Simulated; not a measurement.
Reactions of `C=C[SiH](O)O[SiH2]O`.

Calculated with an electronic-structure code (gas phase, PBE0-D4/def2-TZVP geometries, no zero-point term in ΔE). CBS: MP2 limit from def2 TZ/QZ plus the TZ coupled-cluster correction, frozen cores. This one scheme is used for every species. Functionals use def2-TZVPP. def2 core potentials past Kr. For Ge, Sn outer-core shells are correlated without core-valence functions, which leaves a few kJ/mol of doubt a bond. Scalar relativity is left out up to krypton. One conformer a species, not always the lowest.

```json
{"reaction": "`C=C[SiH](O)O[SiH2]O` + CH₄ → `C=C[SiH](C)O` + `O[SiH2]O`", "MP2/CBS(def2) (kcal/mol)": "32.7", "B2PLYP (kcal/mol)": "32.6", "CCSD(T)/CBS(def2) (kcal/mol)": "32.6"}
{"reaction": "`C=C[SiH](O)O[SiH2]O` + `O[SiH](O)[SiH](F)F` → `C=C[SiH](O)[SiH](O)O` + `O[SiH2]O[SiH](F)F`", "MP2/CBS(def2) (kcal/mol)": "-4.6", "B2PLYP (kcal/mol)": "-4.3", "CCSD(T)/CBS(def2) (kcal/mol)": "-4.4"}
{"reaction": "`C=C[SiH](O)O[SiH2]O` + `[SiH3][SnH3]` → `O[SiH2][SiH2][SnH3]` + `C=C[SiH](O)O`", "MP2/CBS(def2) (kcal/mol)": "31.6", "B2PLYP (kcal/mol)": "31.8", "CCSD(T)/CBS(def2) (kcal/mol)": "30.6"}
{"reaction": "`C=C[SiH](O)O[SiH2]O` + `CN[SiH2]O` → `CN([SiH2]O)[SiH2]O` + `C=C[SiH](O)O`", "MP2/CBS(def2) (kcal/mol)": "13.8", "B2PLYP (kcal/mol)": "15.1", "CCSD(T)/CBS(def2) (kcal/mol)": "14.1"}
{"reaction": "`C=C[SiH](O)O[SiH2]O` + `CO[SiH](O)O` → `CO[SiH](O)O[SiH2]O` + `C=C[SiH](O)O`", "MP2/CBS(def2) (kcal/mol)": "-0.9", "B2PLYP (kcal/mol)": "-1.0", "CCSD(T)/CBS(def2) (kcal/mol)": "-1.0"}
{"reaction": "`C=C[SiH](O)O[SiH2]O` + `C[SiH](O)[O][GeH2][OH]` → `C=C[Si@@H](O)O[Si@@H](C)O` + `O[SiH2][O][GeH2][OH]`", "MP2/CBS(def2) (kcal/mol)": "1.1", "B2PLYP (kcal/mol)": "0.4", "CCSD(T)/CBS(def2) (kcal/mol)": "1.1"}
{"reaction": "`C=C[SiH](O)O[SiH2]O` + `N[SiH2]N` → `N[SiH2]N[SiH2]O` + `C=C[SiH](O)O`", "MP2/CBS(def2) (kcal/mol)": "12.5", "B2PLYP (kcal/mol)": "12.7", "CCSD(T)/CBS(def2) (kcal/mol)": "12.6"}
{"reaction": "`C=C[SiH](O)O[SiH2]O` + `CC(=N)O` → `CC(=N)O[SiH2]O` + `C=C[SiH](O)O`", "MP2/CBS(def2) (kcal/mol)": "3.4", "B2PLYP (kcal/mol)": "3.6", "CCSD(T)/CBS(def2) (kcal/mol)": "3.7"}
{"reaction": "`C=C[SiH](O)O[SiH2]O` + `N=CF` → `O[SiH2]/N=C/F` + `C=C[SiH](O)O`", "MP2/CBS(def2) (kcal/mol)": "15.0", "B2PLYP (kcal/mol)": "14.7", "CCSD(T)/CBS(def2) (kcal/mol)": "15.9"}
{"reaction": "`C=C[SiH](O)O[SiH2]O` + `CO[SiH](C)F` → `C[SiH](O)O[SiH2]O` + `C=C[SiH](F)OC`", "MP2/CBS(def2) (kcal/mol)": "0.8", "B2PLYP (kcal/mol)": "0.9", "CCSD(T)/CBS(def2) (kcal/mol)": "0.8"}
```

Largest T1 diagnostic: 0.013, for `N=CF`.

Wall-clock times of runs on species here (5 to 18 atoms): PBE0-D4/def2-TZVPP single point (26 runs), 0.25 to 8.5 s each on 2 to 4 threads, plus one NVIDIA H100 GPU for 9 of the runs; CCSD(T)/def2-TZVPP single point (26 runs), 0.55 s to 5.8 min each on 2 to 4 threads, plus one NVIDIA H100 GPU for 12 of the runs; PBE0-D4/def2-TZVP relaxation (26 runs), 0.85 s to 2.1 min each on 2 to 4 threads, plus one NVIDIA H100 GPU for 11 of the runs; PBE0-D4/def2-TZVP vibrational analysis (13 runs), 1.7 s to 5.1 min each on 2 to 4 threads. They ran on various AMD EPYC, Arm Neoverse and Intel Xeon processors (where recorded). Some hosts and some GPUs were shared, so the times are rough. The program was a development build.
